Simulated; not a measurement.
Gd(CN)3 in a box, plane waves

DFT PBE, spin-orbit coupling, plane waves, PAW, molecule in a box. The geometry was relaxed with Gaussian bases (PBE0; Gd lcecp-1-SVP with ECP53, C def2-SVP, N def2-SVP).

```yaml
crystal:
  lattice:
    - [14.31, 0.0, 0.0]
    - [0.0, 15.13, 0.0]
    - [0.0, 0.0, 9.0]
  atoms:
    - { symbol: Gd, position: [0.43807687, 0.49992003, 0.5], spin: 7.0, spin_axis: [0.0, 0.0, 1.0] }
    - { symbol: C, position: [0.60377428, 0.49992003, 0.5] }
    - { symbol: "N", position: [0.68529979, 0.49992003, 0.5] }
    - { symbol: C, position: [0.35522851, 0.63564045, 0.5] }
    - { symbol: "N", position: [0.31446541, 0.70241705, 0.5] }
    - { symbol: C, position: [0.35522851, 0.36419894, 0.5] }
    - { symbol: "N", position: [0.31446611, 0.29742234, 0.5] }
basis:
  ecutwfc: 420
  ecutrho_ratio: 4
kpoints:
  mp_grid: { grid: [1, 1, 1] }
hamiltonian:
  xc: pbe
scf:
  occupations: { method: gaussian, width: 0.01 }
output:
  forces: true
  eigenvalues: true
  populations: true
  hubbard: { sites: [{ species: Gd, l: f }] }
  write_density: true
  write_potential: true
  elf: true
  volumetric_format: npy
magnetization:
  noncollinear: true
  spin_orbit: true
```

Command:
```sh
dft run input.yaml --threads 2 --pin off --max-ram 5120MiB --backend cpu --events-out ev --progress --plain --runs-dir out
```
It took 2.2 min on 2 threads of AMD EPYC 7R43 64-Core Processor (Zen 3) (shared host), peak memory 3.2 GiB.

Q: How does the SCF go?

A: 
```
SCF iter   1: F=—  HF=-11250.680659 eV  |F-HF|=—  |Δ(HF+E_count)|=         —  Δρ=6.74e-2
preconditioner: auto → Resta (q_TF=auto, 1.456 Å⁻¹)  ε∞=1.4  [insulator: Δε(μ)=2.522 eV  Ē_g=7.022 eV  σ=0.010 eV  W_gap=1.00  n_s
spin=Noncollinear: Resta preconditioning applied to the charge; magnetization (m_x, m_y, m_z) channels mix plain (no charge-respon
SCF iter   2: F=—  HF=-11239.022257 eV  |F-HF|=—  |Δ(HF+E_count)|=    1.17e1  Δρ=1.73e-2
SCF iter   3: F=—  HF=-11240.298657 eV  |F-HF|=—  |Δ(HF+E_count)|=    1.28e0  Δρ=7.97e-3
...
SCF iter  13: F=—  HF=-11243.482406 eV  |F-HF|=—  |Δ(HF+E_count)|=   7.23e-5  Δρ=1.06e-4
SCF iter  14: F=—  HF=-11243.482344 eV  |F-HF|=—  |Δ(HF+E_count)|=   6.16e-5  Δρ=1.25e-5
SCF iter  15: F=—  HF=-11243.482345 eV  |F-HF|=—  |Δ(HF+E_count)|=   3.48e-7  Δρ=1.38e-5
SCF iter  16: F=—  HF=-11243.482344 eV  |F-HF|=—  |Δ(HF+E_count)|=   8.89e-7  Δρ=3.14e-6
SCF iter  17: F=-11243.482344 eV  HF=-11243.482344 eV  |F-HF|=4.74e-9  |Δ(HF+E_count)|=   3.25e-8  Δρ=6.93e-7
```

Q: Which levels lie next to the highest filled one (eV, counted from it)?

A: Filled: -0.56, -0.55, -0.49, -0.45, -0.34, -0.34, -0.09, -0.06, -0.04, 0.00. Empty: 1.68, 1.73, 1.76, 1.79, 1.93, 2.07, 2.34, 3.41.

Q: How is the f shell of Gd1 filled?

A: Natural occupations, full = 1; spinor: 0.01, 0.01, 0.01, 0.02, 0.03, 0.03, 0.03, 1.00, 1.00, 1.00, 1.00, 1.00, 1.00, 1.00; in all 7.12 e. Spin moment (0.00, 0.00, 6.83) μB, orbital moment (0.00, 0.00, 0.05) μB.

Q: What forces are left at this geometry, relaxed with Gaussian bases (eV/Å)?

A: 
```
Gd  -0.03  0.00  0.00
C   -0.80  0.00  0.00
N    0.55  0.00  0.00
C    0.42 -0.72  0.00
N   -0.28  0.48  0.00
C    0.42  0.72  0.00
N   -0.28 -0.48  0.00
```

The open shells may stand above their lowest state.

The forces come from the other functional as well as from the basis.

A frequency check found unstable modes (1, the lowest at -20 cm⁻¹), so the relaxed geometry is a saddle point, or these are noise. An lcecp potential fixes the number of 4f electrons, so in runs with it no electron can move into or out of that shell.
